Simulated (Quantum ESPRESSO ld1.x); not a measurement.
All-electron atom: Ra IV in [Hg] 6p5. Calculated with ld1.x of Quantum ESPRESSO 7.5: scalar-relativistic Kohn-Sham, Slater X-alpha with alpha = 1, spin-unpolarised, spherical densities, point nucleus.

Unscreened Slater integrals over Kohn-Sham orbitals (cm^-1). Empty in this configuration: 5f.

integral    value
F0(6p,6p)  103050
F2(6p,6p)   56812
F0(6p,6s)  111380
G1(6p,6s)   70749
F0(6p,5d)  124850
F2(6p,5d)   42633
G1(6p,5d)   13445
G3(6p,5d)   12664
F0(6p,5p)  127840
F2(6p,5p)   36176
G0(6p,5p)  6323.5
G2(6p,5p)  8717.3
F0(6p,5f)  109540
F2(6p,5f)   53251
G2(6p,5f)   41321
G4(6p,5f)   29715
F0(6s,6s)  123360
F0(6s,5d)  144820
G2(6s,5d)   26153
F0(6s,5p)  149360
G1(6s,5p)   12994
F0(6s,5f)  121740
G3(6s,5f)   43191
F0(5d,5d)  203590
F2(5d,5d)  108020
F4(5d,5d)   73357
F0(5d,5p)  220020
F2(5d,5p)  114670
G1(5d,5p)  142520
G3(5d,5p)   89716
F0(5d,5f)  147590
F2(5d,5f)   65049
F4(5d,5f)   40339
G1(5d,5f)   72926
G3(5d,5f)   44599
G5(5d,5f)   31626
F0(5p,5p)  242300
F2(5p,5p)  130930
F0(5p,5f)  153190
F2(5p,5f)   59395
G2(5p,5f)   42632
G4(5p,5f)   28876
F0(5f,5f)  121290
F2(5f,5f)   59946
F4(5f,5f)   38668
F6(5f,5f)   28178

Derived for the open shells (J is the average intra-shell exchange parameter used in DFT+U). 6p: J = F2/5 = 11360 cm^-1.

The run behind this needed 0.81 s (wall time) on one thread (processor not recorded).
